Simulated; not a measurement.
An input meant for Be₈O₈ (started as a model of: (BeO)8 cage of four- and six-membered rings) (charge 0, singlet; atoms displaced at random, 0.03 Å in each coordinate).

```yaml
crystal:
  periodic: [false, false, false]
  atoms:
    - {symbol: Be, position_ang: [-0.984738, 0.101688, 1.951674]}
    - {symbol: O, position_ang: [-0.084976, -1.290806, 2.118185]}
    - {symbol: Be, position_ang: [1.042722, -0.011424, 1.913055]}
    - {symbol: O, position_ang: [0.133101, 1.176596, 2.106345]}
    - {symbol: Be, position_ang: [-0.332679, 1.515646, 0.680849]}
    - {symbol: O, position_ang: [-1.709891, 0.525761, 0.575199]}
    - {symbol: Be, position_ang: [-1.540981, -0.378712, -0.670862]}
    - {symbol: O, position_ang: [-0.572086, -1.667983, -0.567011]}
    - {symbol: Be, position_ang: [0.360416, -1.590205, 0.639115]}
    - {symbol: O, position_ang: [1.701071, -0.549751, 0.588856]}
    - {symbol: Be, position_ang: [1.594841, 0.392096, -0.666779]}
    - {symbol: O, position_ang: [0.453621, 1.690600, -0.605157]}
    - {symbol: O, position_ang: [-1.195009, 0.063069, -2.127159]}
    - {symbol: Be, position_ang: [-0.009215, -1.032985, -1.894602]}
    - {symbol: O, position_ang: [1.261318, -0.151347, -2.014707]}
    - {symbol: Be, position_ang: [0.016834, 1.040359, -1.939777]}
basis:
  gaussian: {orbitals: def2-mTZVP, final_grid: {core_spheres: 1, valence_spheres: 1, degree: 3}}
hamiltonian: {xc: {name: PBE}}
scf: {lower_state_search: light}
output: {forces: true}
```

```sh
$ dft run in.yaml --threads 4 --pin off --events-out ev --progress --plain --max-ram 6963MiB
```

It prints (some lines left out):

```
Functional definition: PBE
2192 factors; their error is unknown
mean field evaluation 1: about -19552.8919 eV, gradient 1.7e2 eV
mean field evaluation 2: about -19237.8839 eV, gradient 3.9e2 eV
mean field evaluation 4: about -19593.5892 eV, gradient 5.1e1 eV
mean field evaluation 8: about -19597.9320 eV, gradient 3.7e-1 eV
mean field evaluation 16: about -19710.9603 eV, gradient 5.7e1 eV
mean field evaluation 32: about -19733.4902 eV, gradient 3.0e-1 eV
mean field evaluation 64: about -19725.2537 eV, gradient 5.7e1 eV
mean field evaluation 96: about -19733.4646 eV, gradient 1.8e0 eV
a density is far from that of the atoms, so the factors are made again for it
3548 factors; integrals over basis functions are off by at most 8.7e-5 eV
mean field evaluation 128: about -19733.4843 eV, gradient 2.3e-5 eV
mean field -19733.48427741 eV, -725.1921713589 hartree, gradient 2.3e-5 eV, S^2 0.000000; 0 other end points of the search recorded, 0 dependent functions left out
reference -19733.48427742 eV, -725.1921713590 hartree; 48, 48 occupied and 232, 232 virtual orbitals, 3548 factors
Total energy: -19733.48427742 eV, -725.1921713590 hartree
Atom 0 at    -0.984738     0.101688     1.951674 Å, force     3.644306   -28.253667   -14.033968 eV/Å
Atom 1 at    -0.084976    -1.290806     2.118185 Å, force   -10.002618    22.158471   -21.979245 eV/Å
Atom 2 at     1.042722    -0.011424     1.913055 Å, force    13.307647    -5.587420    25.647068 eV/Å
Atom 3 at     0.133101     1.176596     2.106345 Å, force     8.114385    24.976558   -26.820848 eV/Å
Atom 4 at    -0.332679     1.515646     0.680849 Å, force    28.792822    28.113875    33.990604 eV/Å
Atom 5 at    -1.709891     0.525761     0.575199 Å, force    41.848823   -72.205740   -11.399247 eV/Å
Atom 6 at    -1.540981    -0.378712    -0.670862 Å, force   -49.712084    31.966330   -29.325469 eV/Å
Atom 7 at    -0.572086    -1.667983    -0.567011 Å, force    97.993149    49.170112    10.136770 eV/Å
Atom 8 at     0.360416    -1.590205     0.639115 Å, force   -23.924933     3.521286    31.851356 eV/Å
Atom 9 at     1.701071    -0.549751     0.588856 Å, force   -71.986707    39.078132   -39.483273 eV/Å
Atom 10 at     1.594841     0.392096    -0.666779 Å, force   -45.221609   -38.290986     4.810703 eV/Å
Atom 11 at     0.453621     1.690600    -0.605157 Å, force     9.538940   -75.701782    23.172421 eV/Å
Atom 12 at    -1.195009     0.063069    -2.127159 Å, force     6.494302     5.953100    22.659381 eV/Å
Atom 13 at    -0.009215    -1.032985    -1.894602 Å, force     2.891215     0.850171    10.617310 eV/Å
Atom 14 at     1.261318    -0.151347    -2.014707 Å, force   -18.934796     1.471951     0.148432 eV/Å
Atom 15 at     0.016834     1.040359    -1.939777 Å, force     7.157156    12.779609   -19.991994 eV/Å
Dipole moment:     0.272879    -0.007817    -0.021288 e Å
```

(1) What is wrong with this run?

## Answers

(1) The integration grid is far too coarse. Self-consistency was reached. The result belongs to that input, not to the species as meant.

Run time: the run behind this (16 atoms in its input) took 49 s (wall time) on 4 threads of Arm Neoverse V1. The host was shared, so the time is rough. The program was a development build.
